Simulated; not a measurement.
Dissociation curve of Ge2, singlet (an excited spin state: the ground state is a triplet).

- RKS-PBE = restricted PBE/cc-pVDZ run with an electronic-structure code
- RKS-CAM-B3LYP = restricted CAM-B3LYP/cc-pVDZ
- FCI = full CI/cc-pVDZ, cores with 3d frozen

Energies relative to the lowest point of each curve between 2.30 and 3.03 Å, where full CI is lowest, in mEh; the last columns give the error against full CI:

```csv
R / Å,RKS-PBE,RKS-CAM-B3LYP,FCI,RKS-PBE − FCI,RKS-CAM-B3LYP − FCI
2.30,5.0,2.0,6.2,-1.2,-4.1
2.35,2.0,0.4,2.9,-0.9,-2.5
2.41,0.1,0.0,0.7,-0.5,-0.7
2.50,0.0,2.1,0.0,0.0,2.1
2.58,1.9,6.1,1.4,0.5,4.7
2.73,9.1,17.1,7.5,1.6,9.6
2.84,16.2,27.0,13.5,2.7,13.5
3.03,30.3,45.9,24.9,5.4,21.0
3.24,46.6,67.3,37.0,9.6,30.3
3.51,66.3,93.5,49.5,16.8,44.0
3.85,87.6,122.4,60.0,27.6,62.5
4.23,106.2,141.4,65.9,40.4,75.6
```

RKS-PBE is furthest from FCI at 4.23 (40.4 mEh, above); its mean absolute error over the points is 8.9 mEh.

RKS-CAM-B3LYP is furthest from FCI at 4.23 (75.6 mEh, above); its mean absolute error over the points is 22.5 mEh.

The scan ran from 1.72 to 8.17 Å; beyond the distances shown full CI changes its symmetry label. The restricted form behind RKS-PBE, RKS-CAM-B3LYP keeps the bonding electrons paired and can't separate into open-shell fragments. Also computed but left out beside FCI, since their determinant holds another spin at the minimum (<S²> over 0.7 above the pure value): UHF, UMP2, UCCSD, UCCSD(T), UKS-PBE, UKS-CAM-B3LYP, UKS-B3LYP/6-31G*, UKS-M06-2X/6-31G*, UHF/3-21G.
